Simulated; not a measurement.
H$_{4}$P (SMILES [PH4+]), charge +1, singlet, geometry from GFN2-xTB.

The input:
Input:
```yaml
crystal:
  periodic: [false, false, false]
  atoms:
    - {symbol: P, position_ang: [0.00000000, 0.00000000, -0.00000000]}
    - {symbol: H, position_ang: [-0.74072552, -0.84327030, -0.79402376]}
    - {symbol: H, position_ang: [0.31759659, -0.63856403, 1.17542384]}
    - {symbol: H, position_ang: [-0.73217177, 1.13050142, 0.27594176]}
    - {symbol: H, position_ang: [1.15530070, 0.35133291, -0.65734185]}
basis:
  gaussian:
    orbitals: 3-21G.json
hamiltonian:
  xc: hf
total_charge: 1
```
The basis file holds 3-21G in the JSON format of the Basis Set Exchange.

Q: What does this run give for the number of basis functions, total energy?

A: 
```json
{
  "number_of_basis_functions": "21",
  "total_energy": "-340.997635 Ha"
}
```
